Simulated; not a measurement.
Reactions of BClH4Si (`B[SiH2]Cl`).

Calculated with an electronic-structure code (gas phase, PBE0-D4/def2-TZVP geometries, no zero-point term in ΔE). CBS: MP2 limit from def2 TZ/QZ plus the TZ coupled-cluster correction, frozen cores. This one scheme is used for every species. DFT in def2-TZVPP. Elements past krypton have def2 core potentials. For In outer-core shells are correlated without core-valence functions, which leaves a few kJ/mol of doubt a bond. One conformer a species, not always the lowest.

```
                                                                       reaction  PBE0-D4 (kcal/mol)  r2SCAN-D4 (kcal/mol)  HF/CBS(def2) (kcal/mol)  B2PLYP (kcal/mol)  CCSD(T)/CBS(def2) (kcal/mol)
                `B[SiH2]Cl` + `O[SiH2][SiH2]F` → `O[SiH2][SiH2][SiH2]Cl` + `BF`               -15.4                 -14.3                     -7.5              -12.3                         -12.3
                `B[SiH2]Cl` + `O[SiH2]S[SiH3]` → `BO[SiH2]S[SiH3]` + `[SiH3]Cl`               -35.8                 -37.1                    -39.8              -38.5                         -37.5
                                           `B[SiH2]Cl` + NH₃ → `B[SiH2]N` + HCl                13.4                  13.4                     13.2               12.8                          13.0
                                        `B[SiH2]Cl` + `SS` → `SS[SiH2]Cl` + BH₃               -18.0                 -18.5                    -17.6              -18.7                         -19.4
                            `B[SiH2]Cl` + `C[SiH2]O` → `C[SiH2]O[SiH2]Cl` + BH₃               -30.5                 -32.6                    -39.0              -34.3                         -34.1
                                       `B[SiH2]Cl` + `C=N` → `B[SiH2]N=C` + HCl                14.8                  14.6                     15.6               14.4                          14.7
                    `B[SiH2]Cl` + `C[SiH](S)C=O` → `B[SiH2]C=O` + `C[SiH](S)Cl`                -1.5                  -2.1                      0.2               -1.0                          -1.0
                                  `B[SiH2]Cl` + `CNCF` → `BN(C)CF` + `[SiH3]Cl`               -38.3                 -39.2                    -38.3              -40.4                         -39.9
                      `B[SiH2]Cl` + `C[SiH](N)Cl` → `C[SiH](Cl)N[SiH2]Cl` + BH₃               -18.2                 -19.2                    -21.9              -20.2                         -21.0
`B[SiH2]Cl` + `[F][In]([F])[O][SiH3]` → `B[SiH]([SiH3])Cl` + `[OH][In]([F])[F]`                16.2                  18.5                     30.8               22.3                          21.6
```

Largest T1 diagnostic: 0.018, for `[OH][In]([F])[F]`.

Wall times of runs on species here (2 to 13 atoms): PBE0-D4/def2-TZVPP single point (27 runs), 0.2 to 7.5 s each on 2 to 4 threads, plus one NVIDIA H100 GPU for one of the runs; r2SCAN-D4/def2-TZVPP single point (27 runs), 0.6 to 11 s each on 2 to 4 threads, plus one NVIDIA H100 GPU for one of the runs; PBE0-D4/def2-TZVP relaxation (27 runs), 0.65 s to 3.2 min each on 2 to 4 threads, plus one NVIDIA H100 GPU for 2 of the runs; CCSD(T)/def2-TZVPP single point (27 runs), 0.25 s to 7.1 min each on 2 to 4 threads, plus one NVIDIA H100 GPU for 3 of the runs; PBE0-D4/def2-TZVP vibrational analysis (20 runs), 1.5 s to 5.6 min each on 2 to 4 threads, plus one NVIDIA H100 GPU for one of the runs. They ran on various AMD EPYC, Arm Neoverse and Intel Xeon processors (where recorded). Some hosts and some GPUs were shared, so the times are rough. The program was a development build.
